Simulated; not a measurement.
Polarisabilities and homonuclear dispersion coefficients (atomic units). All-electron calculation, scalar-relativistic Kohn-Sham, LB94 model potential, spin-polarised, spherical densities, finite nucleus; open shells are filled with parallel spins first (spin-orbit coupling, left out, can overturn this in heavy ions); Fermi nuclear charge, rms radius of each element as measured or else 0.836 A^(1/3) + 0.57 fm. Program: a radial shooting solver on a logarithmic mesh with Libxc functionals. Response by self-consistent Sternheimer equations with the Hartree and adiabatic LDA kernel, the relativistic mass of each level held fixed and spin-orbit coupling left out. For heavy and open-shell atoms this level of theory can miss by tens of per cent. "Uncoupled" leaves out the induced potential. Quadrupole and octupole values are given only where no p, d or f shell is open.

[
 {"species": "Ca2+", "configuration": "[Ar]", "alpha1 (bohr^3)": "3.392", "alpha1, uncoupled": "5.338", "alpha2 (bohr^5)": "7.574", "alpha3 (bohr^7)": "35.48", "C6": "11.34", "C8": "145.4", "recommended alpha1": "-"},
 {"species": "Pb+", "configuration": "[Hg] 6p1", "alpha1 (bohr^3)": "22.56", "alpha1, uncoupled": "37.47", "alpha2 (bohr^5)": "-", "alpha3 (bohr^7)": "-", "C6": "186.0", "C8": "-", "recommended alpha1": "-"},
 {"species": "Os", "configuration": "[Xe] 4f14 5d6 6s2", "alpha1 (bohr^3)": "42.37", "alpha1, uncoupled": "86.53", "alpha2 (bohr^5)": "-", "alpha3 (bohr^7)": "-", "C6": "450.2", "C8": "-", "recommended alpha1": "57 +/- 3"},
 {"species": "O+", "configuration": "[He] 2s2 2p3", "alpha1 (bohr^3)": "2.597", "alpha1, uncoupled": "3.374", "alpha2 (bohr^5)": "-", "alpha3 (bohr^7)": "-", "C6": "5.019", "C8": "-", "recommended alpha1": "-"},
 {"species": "Cm2+", "configuration": "[Rn] 5f8", "alpha1 (bohr^3)": "12.20", "alpha1, uncoupled": "30.70", "alpha2 (bohr^5)": "-", "alpha3 (bohr^7)": "-", "C6": "87.62", "C8": "-", "recommended alpha1": "-"},
 {"species": "Se", "configuration": "[Ar] 3d10 4s2 4p4", "alpha1 (bohr^3)": "24.82", "alpha1, uncoupled": "37.06", "alpha2 (bohr^5)": "-", "alpha3 (bohr^7)": "-", "C6": "201.0", "C8": "-", "recommended alpha1": "28.9 +/- 1"}
]

Recommended values: Schwerdtfeger and Nagle, table of static dipole polarisabilities (2023 update), measured or computed.

Timing: 6 timed runs behind this took 0.45 to 3.9 s of wall time each (median 2.7 s), on one thread (processor not recorded).
